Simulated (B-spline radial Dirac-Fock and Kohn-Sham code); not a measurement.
# Fm⁶⁶⁺: scattering cross sections and density moments

System: fermium as Fm⁶⁶⁺ in the configuration [Ar] 3d10 4s2 4p4.

These are calculated numbers from a radial finite-basis atomic code; the model is configuration-average Dirac-Fock orbitals.

| Quantity | Value |
| --- | --- |
| Sum of ⟨r⟩ | 4.237 bohr |
| Sum of ⟨r²⟩ | 0.8230 bohr² |
| Sum of ⟨1/r⟩ | 764.91 per bohr |
| Langevin diamagnetic susceptibility | -0.652 × 10⁻⁶ cm³/mol |
| Lamb shielding (α²/3)Σ⟨1/r⟩ | 13580 ppm |

Coherent scattering is the Thomson cross section weighted by f₀², without anomalous dispersion; incoherent scattering is Klein-Nishina weighted by S. The Lamb formula is the non-relativistic shielding expression. Electron correlation is left out. A dash stands where the photon energy is too low for the impulse approximation behind that column.

```csv
hν (keV),coherent (b),incoherent (b),incoherent per electron (b)
1,768.1,–,–
2,765.5,–,–
5,747.3,–,–
20,528.5,–,–
30,388.4,5.022,0.148
50,222.8,7.495,0.220
200,27.54,10.91,0.321
500,5.480,9.044,0.266
```

Incoherent scattering overtakes coherent scattering between 200 and 500 keV.
